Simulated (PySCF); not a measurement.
# C7H7NO: full NMR table

| Item | Value |
| --- | --- |
| Formula | C7H7NO |
| SMILES | C=N/C(C=O)=C/C#CC |
| InChI | InChI=1S/C7H7NO/c1-3-4-5-7(6-9)8-2/h5-6H,2H2,1H3/b7-5+ |
| Point group of the computed structure | C1 |
| Degrees of unsaturation | 5 |
| Carbon signals | 7 |
| Proton signals | 5 |

Atoms are numbered as in `[CH2:1]=[N:2]/[C:3]([CH:4]=[O:5])=[CH:6]/[C:7]#[C:8][CH3:9]` (H(Xn): hydrogen on atom n). Ha(C1) is cis to C3; Hb(C1) is trans to C3.

Theoretical values (PySCF 2.14): NMR shieldings at PBE0/pcSseg-1/GIAO, structure optimised with GFN2-xTB. Non-relativistic, gas phase, averaged over atoms made equivalent by symmetry, fast rotation or ring inversion, single conformer.

Referencing at the same level of theory: TMS for 1H (σ = 31.72 ppm) and 13C (σ = 186.93 ppm); 15N (σ = 267.73 ppm) against NH3; 17O (σ = 336.08 ppm) vs H2O.

| carbon | δC, type | δH (multiplicity) | HMBC from (2–3 bonds) | span of the C tensor (ppm) |
| --- | --- | --- | --- | --- |
| C1 | 163.2, CH2 | Hb(C1) 7.69 (d); Ha(C1) 7.51 (d) | – | 200 |
| C3 | 157.4, C | – | H(C4), Hb(C1), Ha(C1), H(C6) | 198 |
| C4 | 189.7, CH | 10.39 (s) | H(C6) | 195 |
| C6 | 124.7, CH | 6.57 (s) | H(C4) | 181 |
| C7 | 82.1, C | – | H(C6), H(C9) | 265 |
| C8 | 112.5, C | – | H(C6), H(C9) | 186 |
| C9 | 6.6, CH3 | 2.42 (s) | – | 21 |

Other nuclei:
```
atoms  nucleus      environment  δ (ppm)  σ (ppm)
   N2      15N   imine nitrogen    380.4   -112.6
   O5      17O  aldehyde oxygen    669.2   -333.1
```

Carbon types of the structure: 3 × C, 2 × CH, 1 × CH2, 1 × CH3, which accounts for all hydrogens. δC 189.7: aldehyde carbonyl carbon; low-lying n→π* states of the double bond to the heteroatom give a large paramagnetic term (-253 ppm). δC 157.4: α carbon of a C=C–C=O unit; an sp2 carbon of a C=C bond. δC 124.7: β carbon of a C=C–C=O unit. δC 112.5, 82.1: alkyne carbon. δH 10.39: hydrogen on an aldehyde carbonyl carbon; deshielded by the polar, anisotropic C=O bond.

Shifts are as computed. Against solution values, carbons near 30 ppm lie about +3 ppm off and those near 130 ppm about +5 ppm. Of 1211 compounds with measured shifts, 218 miss one by over three times the rms of a fit or turn the order of signals round; such compounds aren't used in these exercises. Unscaled 17O shifts of doubly bonded oxygen tend to come out too high, by tens of ppm or more. Experimental scales use liquid or dissolved standards, which lie at an offset from isolated NH3 (liquid NH3: subtract about 20 ppm) and H2O (liquid H2O: subtract about 36 ppm). Unscaled 15N shifts of sp2 nitrogen come out 20 to 40 ppm too high even then. Multiplicities follow the n + 1 count of equivalent neighbours, as no J values were calculated; m marks all less simple cases, F and P coupling included.

Run time: the PBE0/pcSseg-1 NMR shielding run behind this (16 atoms in its input) took 2.1 min of wall time on one thread of Intel Xeon at 2.5 GHz, with a peak memory of 0.9 GiB. The host was shared with other jobs.
